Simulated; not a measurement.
Reactions of `[MgH][SH]`.

Computed with an electronic-structure code on PBE0-D4/def2-TZVP structures; ΔE is electronic, products minus reactants. CCSD(T)/CBS is the MP2 limit (def2-TZVPP, def2-QZVPP) plus CCSD(T) − MP2 in def2-TZVPP, frozen cores. This one scheme is used for every species, atoms too. Functionals use def2-TZVPP. Open shells (•) are unrestricted, without spin–orbit coupling. For Mg outer-core shells are correlated without core-valence functions, so the limit isn't a true one: a few kJ/mol of doubt a bond, and 10 to 20 or more in all where bonds break to atoms. Each species was taken in one conformer, which may not be the lowest.

| reaction | HF/CBS(def2) (kJ/mol) | B2PLYP (kJ/mol) | ωB97X-V (kJ/mol) | PBE0-D4 (kJ/mol) |
| --- | --- | --- | --- | --- |
| `[MgH][SH]` + `[OH]`• → `[Mg][SH]`• + H₂O | -155 | -221 | -208 | -227 |
| `[MgH][SH]` + H• → `[Mg][SH]`• + H₂ | -140 | -160 | -146 | -158 |
| `[MgH][SH]` + `C=C=COC` → `C[O][MgH]` + `C=C=CS` | 4 | -4 | 4 | 6 |
| `[MgH][SH]` + `COC(N)O` → `[NH2][Mg][SH]` + `COCO` | -81 | -91 | -78 | -77 |
| `[MgH][SH]` + `CC[SiH2]O` → `[OH][Mg][SH]` + `CC[SiH3]` | -21 | -30 | -25 | -24 |
| `[MgH][SH]` + CH₃SH → `C[S][MgH]` + H₂S | 24 | 21 | 21 | 20 |
| `[MgH][SH]` + H₂O → `[OH][MgH]` + H₂S | 12 | 8 | 10 | 20 |
| `[MgH][SH]` + CH₃OH → `C[O][MgH]` + H₂S | 14 | 9 | 12 | 20 |

Question: Give the CCSD(T)/CBS values in the same order. (Estimate.)

Answer: The calculation gave: -217, -148, -5, -92, -33, 19, 11, 10 kJ/mol.

Largest T1 diagnostic: 0.013, for `C=C=COC`.

Wall times of runs on species here (2 to 12 atoms): PBE0-D4/def2-TZVPP single point (19 runs), 0.05 to 2.7 s each; PBE0-D4/def2-TZVP vibrational analysis (16 runs), 0.15 s to 1.7 min each. They ran on 2 to 4 threads of various AMD EPYC, Arm Neoverse and Intel Xeon processors (where recorded). Some hosts were shared, and the program was a development build.
